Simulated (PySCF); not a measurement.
PySCF job for C5H5Cl, SMILES C#C/C(Cl)=C\C, M06-2X/def2-TZVP. The structure is a stationary point at B3LYP-D3(BJ)/def2-SVP.

```python
import numpy as np
from pyscf import gto, scf, dft, lo
from pyscf.data import radii
from pyscf.prop.polarizability import rks as pol

mol = gto.M(
    atom='''
    C     2.47285795    0.40709311    0.00000000
    C     1.27992949    0.18170794   -0.00000000
    C    -0.11541896   -0.09733406   -0.00000000
    Cl   -0.51809567   -1.81451054    0.00000000
    C    -1.09804774    0.82334155    0.00000000
    C    -0.88330144    2.30193969    0.00000000
    H     3.52835073    0.60380815    0.00000000
    H    -2.12808474    0.45465973    0.00000000
    H     0.18404161    2.56229017   -0.00000000
    H    -1.35639851    2.76271593    0.88453172
    H    -1.35639851    2.76271593   -0.88453172
    ''',
    basis='def2-TZVP',
    charge=0,
    spin=0,
    symmetry=True,
    max_memory=1600,
    verbose=4,
)
mf = dft.RKS(mol, xc='m06-2x').density_fit(auxbasis='def2-universal-jkfit')
mf.grids.level = 4
mf.conv_tol = 1e-10
mf.max_cycle = 100
mf.kernel()
mf.analyze()

# [left out here: the lines that compute and print the populations, bond orders and multipoles]
```

Log of the run:

```
PySCF version 2.14.0

[INPUT] verbose = 4
[INPUT] num. atoms = 11
[INPUT] num. electrons = 52
[INPUT] charge = 0
[INPUT] spin (= nelec alpha-beta = 2S) = 0
[INPUT] symmetry True subgroup None
[INPUT] Mole.unit = angstrom
[INPUT] Symbol           X                Y                Z      unit          X                Y                Z       unit  Magmom
[INPUT]  1 C      2.472857950000   0.407093110000   0.000000000000 AA    4.673024270453   0.769294485097   0.000000000000 Bohr   0.0
[INPUT]  2 C      1.279929490000   0.181707940000   0.000000000000 AA    2.418716194854   0.343378241259   0.000000000000 Bohr   0.0
[INPUT]  3 C     -0.115418960000  -0.097334060000   0.000000000000 AA   -0.218110223982  -0.183934715992   0.000000000000 Bohr   0.0
[INPUT]  4 Cl    -0.518095670000  -1.814510540000   0.000000000000 AA   -0.979058922623  -3.428927970737   0.000000000000 Bohr   0.0
[INPUT]  5 C     -1.098047740000   0.823341550000   0.000000000000 AA   -2.075009500298   1.555890036475   0.000000000000 Bohr   0.0
[INPUT]  6 C     -0.883301440000   2.301939690000   0.000000000000 AA   -1.669197807034   4.350035569366   0.000000000000 Bohr   0.0
[INPUT]  7 H      3.528350730000   0.603808150000   0.000000000000 AA    6.667616551109   1.141032035280   0.000000000000 Bohr   0.0
[INPUT]  8 H     -2.128084740000   0.454659730000   0.000000000000 AA   -4.021497328466   0.859182369569   0.000000000000 Bohr   0.0
[INPUT]  9 H      0.184041610000   2.562290170000   0.000000000000 AA    0.347788238424   4.842026672965   0.000000000000 Bohr   0.0
[INPUT] 10 H     -1.356398510000   2.762715930000   0.884531720000 AA   -2.563221699668   5.220776467673   1.671522699290 Bohr   0.0
[INPUT] 11 H     -1.356398510000   2.762715930000  -0.884531720000 AA   -2.563221699668   5.220776467673  -1.671522699290 Bohr   0.0

nuclear repulsion = 241.642692147388
point group symmetry = Cs
symmetry origin: [-3.63408722e-10  3.99749768e-09  0.00000000e+00]
[...]
MO #203 (A' #135), energy= 4.50575735985151 occ= 0
MO #204 (A" #69), energy= 4.50746181430524 occ= 0
MO #205 (A' #136), energy= 4.55205994686667 occ= 0
MO #206 (A' #137), energy= 4.65199158557632 occ= 0
MO #207 (A' #138), energy= 4.7368525789892 occ= 0
MO #208 (A' #139), energy= 4.80886295882176 occ= 0
MO #209 (A" #70), energy= 4.85502329438171 occ= 0
MO #210 (A' #140), energy= 4.96756125994116 occ= 0
MO #211 (A' #141), energy= 4.99526509080772 occ= 0
MO #212 (A' #142), energy= 5.23723163143374 occ= 0
MO #213 (A' #143), energy= 5.48325484210558 occ= 0
MO #214 (A" #71), energy= 10.8145309161545 occ= 0
MO #215 (A' #144), energy= 10.8881976677855 occ= 0
MO #216 (A' #145), energy= 11.4001213208703 occ= 0
MO #217 (A' #146), energy= 22.3734060981921 occ= 0
MO #218 (A' #147), energy= 22.4128630276197 occ= 0
MO #219 (A' #148), energy= 22.612893973382 occ= 0
MO #220 (A' #149), energy= 22.9610120590992 occ= 0
MO #221 (A' #150), energy= 23.6156380446858 occ= 0
MO #222 (A' #151), energy= 25.8262428212762 occ= 0
 ** Mulliken pop on meta-lowdin orthogonal AOs  **
 ** Mulliken pop  **
pop of  0 C 1s            1.99995
pop of  0 C 2s            1.00969
pop of  0 C 3s            0.00574
pop of  0 C 4s            0.00072
pop of  0 C 5s            0.00018
pop of  0 C 2px           1.13811
pop of  0 C 2py           0.99695
pop of  0 C 2pz           1.01135
pop of  0 C 3px           0.00486
pop of  0 C 3py           0.00075
pop of  0 C 3pz           0.00175
pop of  0 C 4px           0.00195
pop of  0 C 4py           0.00048
pop of  0 C 4pz           0.00030
pop of  0 C 3dxy          0.00076
pop of  0 C 3dyz          0.00001
pop of  0 C 3dz^2         0.00079
pop of  0 C 3dxz          0.00043
pop of  0 C 3dx2-y2       0.00197
pop of  0 C 4dxy          0.00021
pop of  0 C 4dyz          0.00001
pop of  0 C 4dz^2         0.00003
pop of  0 C 4dxz          0.00026
pop of  0 C 4dx2-y2       0.00011
pop of  0 C 4f-3          0.00077
pop of  0 C 4f-2          0.00002
pop of  0 C 4f-1          0.00006
pop of  0 C 4f+0          0.00010
pop of  0 C 4f+1          0.00124
pop of  0 C 4f+2          0.00014
pop of  0 C 4f+3          0.00157
pop of  1 C 1s            1.99994
pop of  1 C 2s            0.94073
pop of  1 C 3s            0.00604
pop of  1 C 4s            0.00071
pop of  1 C 5s            0.00025
pop of  1 C 2px           1.07400
pop of  1 C 2py           0.99962
pop of  1 C 2pz           0.99920
pop of  1 C 3px           0.00456
pop of  1 C 3py           0.00289
pop of  1 C 3pz           0.00076
pop of  1 C 4px           0.00127
pop of  1 C 4py           0.00031
pop of  1 C 4pz           0.00007
pop of  1 C 3dxy          0.00070
pop of  1 C 3dyz          0.00010
pop of  1 C 3dz^2         0.00084
pop of  1 C 3dxz          0.00087
pop of  1 C 3dx2-y2       0.00179
pop of  1 C 4dxy          0.00047
pop of  1 C 4dyz          0.00007
pop of  1 C 4dz^2         0.00003
pop of  1 C 4dxz          0.00022
pop of  1 C 4dx2-y2       0.00014
pop of  1 C 4f-3          0.00087
pop of  1 C 4f-2          0.00007
pop of  1 C 4f-1          0.00008
pop of  1 C 4f+0          0.00022
pop of  1 C 4f+1          0.00115
pop of  1 C 4f+2          0.00029
pop of  1 C 4f+3          0.00151
pop of  2 C 1s            1.99995
pop of  2 C 2s            0.95698
pop of  2 C 3s            0.00440
pop of  2 C 4s            0.00131
pop of  2 C 5s            0.00018
pop of  2 C 2px           1.02032
pop of  2 C 2py           0.90032
pop of  2 C 2pz           1.09231
pop of  2 C 3px           0.00453
pop of  2 C 3py           0.00434
pop of  2 C 3pz           0.00181
pop of  2 C 4px           0.00161
pop of  2 C 4py           0.00148
pop of  2 C 4pz           0.00024
pop of  2 C 3dxy          0.00188
pop of  2 C 3dyz          0.00218
pop of  2 C 3dz^2         0.00266
pop of  2 C 3dxz          0.00078
pop of  2 C 3dx2-y2       0.00184
pop of  2 C 4dxy          0.00020
pop of  2 C 4dyz          0.00006
pop of  2 C 4dz^2         0.00008
pop of  2 C 4dxz          0.00005
pop of  2 C 4dx2-y2       0.00047
pop of  2 C 4f-3          0.00064
pop of  2 C 4f-2          0.00003
pop of  2 C 4f-1          0.00076
pop of  2 C 4f+0          0.00065
pop of  2 C 4f+1          0.00071
pop of  2 C 4f+2          0.00005
pop of  2 C 4f+3          0.00061
pop of  3 Cl 1s           1.99999
pop of  3 Cl 2s           1.99974
pop of  3 Cl 3s           1.87085
pop of  3 Cl 4s           0.00283
pop of  3 Cl 5s           0.00022
pop of  3 Cl 2px          1.99998
pop of  3 Cl 2py          1.99996
pop of  3 Cl 2pz          1.99998
pop of  3 Cl 3px          1.93193
pop of  3 Cl 3py          1.28047
pop of  3 Cl 3pz          1.94703
pop of  3 Cl 4px          0.00240
pop of  3 Cl 4py          0.00416
pop of  3 Cl 4pz          0.00133
pop of  3 Cl 5px          0.00009
pop of  3 Cl 5py          0.00028
pop of  3 Cl 5pz          0.00008
pop of  3 Cl 6px          0.00011
pop of  3 Cl 6py          0.00009
pop of  3 Cl 6pz          0.00004
pop of  3 Cl 3dxy         0.00263
pop of  3 Cl 3dyz         0.00412
pop of  3 Cl 3dz^2        0.00243
pop of  3 Cl 3dxz         0.00018
pop of  3 Cl 3dx2-y2      0.00629
pop of  3 Cl 4dxy         0.00038
pop of  3 Cl 4dyz         0.00004
pop of  3 Cl 4dz^2        0.00002
pop of  3 Cl 4dxz         0.00003
pop of  3 Cl 4dx2-y2      0.00013
pop of  3 Cl 4f-3         0.00032
pop of  3 Cl 4f-2         0.00006
pop of  3 Cl 4f-1         0.00022
pop of  3 Cl 4f+0         0.00012
pop of  3 Cl 4f+1         0.00003
pop of  3 Cl 4f+2         0.00015
pop of  3 Cl 4f+3         0.00030
pop of  4 C 1s            1.99995
pop of  4 C 2s            0.99647
pop of  4 C 3s            0.00355
pop of  4 C 4s            0.00048
pop of  4 C 5s            0.00010
pop of  4 C 2px           1.08467
pop of  4 C 2py           1.02024
pop of  4 C 2pz           0.95101
pop of  4 C 3px           0.00395
pop of  4 C 3py           0.00443
pop of  4 C 3pz           0.00440
pop of  4 C 4px           0.00071
pop of  4 C 4py           0.00060
pop of  4 C 4pz           0.00014
pop of  4 C 3dxy          0.00160
pop of  4 C 3dyz          0.00078
pop of  4 C 3dz^2         0.00190
pop of  4 C 3dxz          0.00064
pop of  4 C 3dx2-y2       0.00092
pop of  4 C 4dxy          0.00029
pop of  4 C 4dyz          0.00009
pop of  4 C 4dz^2         0.00008
pop of  4 C 4dxz          0.00006
pop of  4 C 4dx2-y2       0.00058
pop of  4 C 4f-3          0.00065
pop of  4 C 4f-2          0.00004
pop of  4 C 4f-1          0.00045
pop of  4 C 4f+0          0.00018
pop of  4 C 4f+1          0.00051
pop of  4 C 4f+2          0.00003
pop of  4 C 4f+3          0.00038
pop of  5 C 1s            1.99995
pop of  5 C 2s            1.01921
pop of  5 C 3s            0.00222
pop of  5 C 4s            0.00101
pop of  5 C 5s            0.00003
pop of  5 C 2px           1.14307
pop of  5 C 2py           1.02101
pop of  5 C 2pz           1.12797
pop of  5 C 3px           0.00249
pop of  5 C 3py           0.00326
pop of  5 C 3pz           0.00173
pop of  5 C 4px           0.00024
pop of  5 C 4py           0.00049
pop of  5 C 4pz           0.00017
pop of  5 C 3dxy          0.00033
pop of  5 C 3dyz          0.00072
pop of  5 C 3dz^2         0.00112
pop of  5 C 3dxz          0.00107
pop of  5 C 3dx2-y2       0.00152
pop of  5 C 4dxy          0.00037
pop of  5 C 4dyz          0.00011
pop of  5 C 4dz^2         0.00010
pop of  5 C 4dxz          0.00006
pop of  5 C 4dx2-y2       0.00012
pop of  5 C 4f-3          0.00039
pop of  5 C 4f-2          0.00008
pop of  5 C 4f-1          0.00049
pop of  5 C 4f+0          0.00002
pop of  5 C 4f+1          0.00066
pop of  5 C 4f+2          0.00002
pop of  5 C 4f+3          0.00028
pop of  6 H 1s            0.80913
pop of  6 H 2s            0.00744
pop of  6 H 3s            0.00404
pop of  6 H 2px           0.00107
pop of  6 H 2py           0.00009
pop of  6 H 2pz           0.00009
pop of  7 H 1s            0.85905
pop of  7 H 2s            0.00547
pop of  7 H 3s            0.00282
pop of  7 H 2px           0.00072
pop of  7 H 2py           0.00020
pop of  7 H 2pz           0.00014
pop of  8 H 1s            0.86419
pop of  8 H 2s            0.00390
pop of  8 H 3s            0.00245
pop of  8 H 2px           0.00068
pop of  8 H 2py           0.00011
pop of  8 H 2pz           0.00003
pop of  9 H 1s            0.86516
pop of  9 H 2s            0.00405
pop of  9 H 3s            0.00241
pop of  9 H 2px           0.00013
pop of  9 H 2py           0.00020
pop of  9 H 2pz           0.00045
pop of  10 H 1s           0.86516
pop of  10 H 2s           0.00405
pop of  10 H 3s           0.00241
pop of  10 H 2px          0.00013
pop of  10 H 2py          0.00020
pop of  10 H 2pz          0.00045
 [note: PySCF takes these on meta-Lowdin orbitals]
 ** Mulliken atomic charges  **
charge of    0C =     -0.18125
charge of    1C =     -0.03978
charge of    2C =     -0.00342
charge of    3Cl =     -0.05903
charge of    4C =     -0.07983
charge of    5C =     -0.33029
charge of    6H =      0.17814
charge of    7H =      0.13160
charge of    8H =      0.12864
charge of    9H =      0.12761
charge of   10H =      0.12761
Dipole moment(X, Y, Z, Debye): -0.04627,  2.11516, -0.00000
Mulliken charges [-0.111  -0.0369 -0.0552 -0.0833 -0.1157 -0.4323  0.2142  0.1539  0.1549
  0.1557  0.1557] spin [0. 0. 0. 0. 0. 0. 0. 0. 0. 0. 0.]
lowdin charges [-0.0625 -0.1185 -0.4397  0.377  -0.1626 -0.2857  0.133   0.1504  0.1366
  0.136   0.136 ] spin [0. 0. 0. 0. 0. 0. 0. 0. 0. 0. 0.]
meta_lowdin charges [-0.1813 -0.0398 -0.0034 -0.059  -0.0798 -0.3303  0.1781  0.1316  0.1286
  0.1276  0.1276] spin [0. 0. 0. 0. 0. 0. 0. 0. 0. 0. 0.]
IAO charges [-0.2087 -0.0353 -0.0302 -0.0386 -0.1109 -0.4167  0.2073  0.1625  0.1575
  0.1565  0.1565] spin [0. 0. 0. 0. 0. 0. 0. 0. 0. 0. 0.]
bond order C1-C2: Mayer 2.946, Wiberg (Lowdin) 2.890
bond order C1-C3: Mayer -0.048, Wiberg (Lowdin) 0.281
bond order C2-C3: Mayer 1.093, Wiberg (Lowdin) 1.316
bond order C2-Cl4: Mayer -0.029, Wiberg (Lowdin) 0.158
bond order C3-Cl4: Mayer 1.104, Wiberg (Lowdin) 1.575
bond order C2-C5: Mayer 0.000, Wiberg (Lowdin) 0.248
bond order C3-C5: Mayer 1.812, Wiberg (Lowdin) 1.904
bond order Cl4-C5: Mayer 0.049, Wiberg (Lowdin) 0.205
bond order C3-C6: Mayer 0.011, Wiberg (Lowdin) 0.212
bond order C5-C6: Mayer 0.940, Wiberg (Lowdin) 1.304
bond order C1-H7: Mayer 0.879, Wiberg (Lowdin) 0.915
bond order C2-H7: Mayer 0.072, Wiberg (Lowdin) 0.122
bond order C3-H8: Mayer 0.005, Wiberg (Lowdin) 0.116
bond order C5-H8: Mayer 0.932, Wiberg (Lowdin) 0.823
bond order C6-H9: Mayer 0.972, Wiberg (Lowdin) 0.888
bond order C6-H10: Mayer 0.961, Wiberg (Lowdin) 0.887
bond order C6-H11: Mayer 0.961, Wiberg (Lowdin) 0.887
dipole / D [-0.0463  2.1152 -0.    ] traceless quadrupole (Buckingham) / D A [[ 8.2369 -0.6695  0.    ]
 [-0.6695 -1.9673  0.    ]
 [ 0.      0.     -6.2696]]
ESP charges [-0.6038  0.3676 -0.2971 -0.06    0.1671 -0.4698  0.3619  0.0936  0.1477
  0.1464  0.1464]
Isotropic polarizability 72.4892458148
Polarizability anisotropy 43.769369923
 [note: in bohr^3; PySCF takes this anisotropy from the diagonal elements only. The xy element, -4.27, is left out, so the rotation-invariant anisotropy is slightly larger]
```

The calculation finished and met its thresholds.

Cost: about 8 core-minutes (a rough figure).
